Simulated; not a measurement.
`C#C[Se][SiH3]` + `[OH][GeH2][O][SiH3]` → `[SiH3][O][GeH2][O][SiH3]` + `C#C[SeH]`  (ligand exchange at the Si–Se bond)

Computed with an electronic-structure code on PBE0-D4/def2-TZVP structures; ΔE is electronic, products minus reactants. CBS: MP2 limit from def2 TZ/QZ plus the TZ coupled-cluster correction, frozen cores. Functionals use def2-TZVPP. For Ge, Se outer-core shells are correlated without core-valence functions, which leaves a few kJ/mol of doubt a bond. Scalar relativity is left out up to krypton. Each species was taken in one conformer, which may not be the lowest.

`C#C[Se][SiH3]`:

```xyz
8

C     1.397    1.650   -1.063
C     1.089    0.490   -0.961
Se    0.651   -1.278   -0.837
Si   -0.955   -0.919    0.762
H     1.671    2.674   -1.153
H    -0.340   -0.321    1.969
H    -2.011   -0.029    0.224
H    -1.501   -2.267    1.059
```

`[OH][GeH2][O][SiH3]`:

```xyz
10

O    -0.835   -1.102   -1.677
Ge   -0.753    0.567   -1.091
O    -0.267    0.555    0.610
Si    1.005   -0.078    1.425
H    -1.546   -1.609   -1.277
H    -2.131    1.241   -1.106
H     0.334    1.228   -1.941
H     0.755   -1.503    1.773
H     1.188    0.702    2.675
H     2.249   -0.002    0.610
```

`[SiH3][O][GeH2][O][SiH3]`:

Z-matrix (Å, degrees):
```
Si
O 1 1.639
H 1 1.490 2 110.6
H 1 1.484 2 108.1 3 119.8
H 1 1.486 2 110.7 3 -120.4
Ge 2 1.764 1 134.6 3 36.1
O 6 1.764 2 107.8 1 59.7
H 6 1.531 2 110.0 1 -55.6
H 6 1.531 2 106.1 1 177.5
Si 7 1.639 6 134.6 2 59.6
H 10 1.486 7 110.7 6 -84.3
H 10 1.484 7 108.1 6 155.8
H 10 1.490 7 110.6 6 36.1
```

`C#C[SeH]`:

```xyz
5

C     1.214   -0.473    0.072
C     0.053   -0.215   -0.108
Se   -1.717    0.048   -0.457
H     2.243   -0.692    0.237
H    -1.793    1.333    0.257
```

| level | ΔE (kcal/mol) |
| --- | --- |
| ωB97M-V | -8.8 |
| HF/def2-TZVPP | -13.1 |
| SCS-MP2/def2-QZVPP | -9.6 |
| MP2/CBS(def2) | -7.4 |

Question: What does CCSD(T)/CBS give? (An estimate is asked.)

Answer: The calculation gave: -8.5 kcal/mol. The listed levels differ from it by -0.3, -4.6, -1.1, 1.1 kcal/mol.

Largest T1 diagnostic among the species: 0.012.

In def2-TZVPP, CCSD(T) changes the Hartree–Fock value by +3.7 kcal/mol (the triples alone add +0.7 kcal/mol) and MP2 changes it by +4.8 kcal/mol. From PBE to PBE0 (25 % exact exchange), in def2-TZVPP and without D4, ΔE moves by −1.2 kcal/mol.

CCSD(T)/CBS has its own doubt, a few kJ/mol and more with outer-core shells, so smaller differences from it don't rank the levels.

Wall-clock times of runs on species here (5 to 13 atoms): PBE0-D4/def2-TZVPP single point (4 runs), 1.5 to 3.4 s each; B97M-V/def2-TZVPP single point (3 runs), 4 to 11 s each; wB97M-V/def2-TZVPP single point (4 runs), 5.5 to 14 s each; PBE0-D4/def2-TZVP relaxation (4 runs), 9 to 41 s each; CCSD(T)/def2-TZVPP single point (4 runs), 15 s to 3.6 min each; PBE0-D4/def2-TZVP vibrational analysis (3 runs), 39 s to 2.3 min each. They ran on 2 to 8 threads of various AMD EPYC and Arm Neoverse processors. The hosts were shared, and the program was a development build.
